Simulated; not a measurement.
Cs3H4. Charge 0, multiplicity 2. Geometry relaxed at r2SCAN-D4/def2-TZVP.

Cartesian coordinates in Å:
```
Cs -0.638 -2.696 -0.072
Cs -1.738 0.908 2.246
Cs -0.708 1.059 -1.711
H 2.847 0.910 -0.850
H 0.416 -0.201 0.765
H 2.346 0.624 -0.368
H -2.524 -0.604 -0.009
```

In the def2 sets Cs takes a core potential; there is no spin–orbit coupling. In the doublet, H4 and H6 lie 0.75 Å apart (atoms count from 1), so H2 has formed as a molecule. The relaxation made no stability test and no search for a lower SCF solution. The structure comes from a short search, and lower isomers may exist.

(1) Estimate the harmonic wavenumbers at UKS r2SCAN-D4/def2-TZVP (unscaled). Is this a minimum?

## Answers

(1) 22, 28, 38, 70, 86, 137, 325, 383, 451, 520, 531, 550, 577, 648, 4245 cm⁻¹. Yes, no mode is imaginary beyond noise. Zero-point energy 51.5 kJ/mol. Run time 1.8 min (4 threads of AMD EPYC 7B13 on a shared host).
